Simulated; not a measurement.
Q: Charge is removed step by step from the 7s down level of neutral moscovium, starting from [Rn] 5f14 6d10 7s(up 1, down 1) 7p3. Method: scalar-relativistic Kohn-Sham, PBE, spin-polarised, spherical densities, finite nucleus; open shells are filled with parallel spins first (spin-orbit coupling, left out, can overturn this in heavy ions); Fermi nuclear charge, rms radius 6.1 fm (estimated from 0.836 A^(1/3) + 0.57 fm); computed with a radial shooting solver on a logarithmic mesh with Libxc functionals. At the starting occupation the eigenvalue is -17.656 eV. Estimate the energy to remove one whole electron from this level, the eigenvalue at the end, and how far E(n) bends from a straight line.

A: Delta-SCF 21.728 eV; final eigenvalue -26.017 eV; the deviation from the straight line is -1.047 eV at 0.5 electron removed, the largest on the grid computed. Slater's transition state (half an electron removed) gives 21.693 eV. Integrating minus the eigenvalue over the occupation (Janak's theorem) gives 21.740 eV. In this scalar-relativistic scheme the density is built from large components alone, so the theorem holds only approximately. The mean slope of the eigenvalue, de/dn, is 8.36 eV per electron.

Timing: 9 timed runs behind this took 0.37 to 0.38 s of wall time each (median 0.37 s), on one thread (processor not recorded).
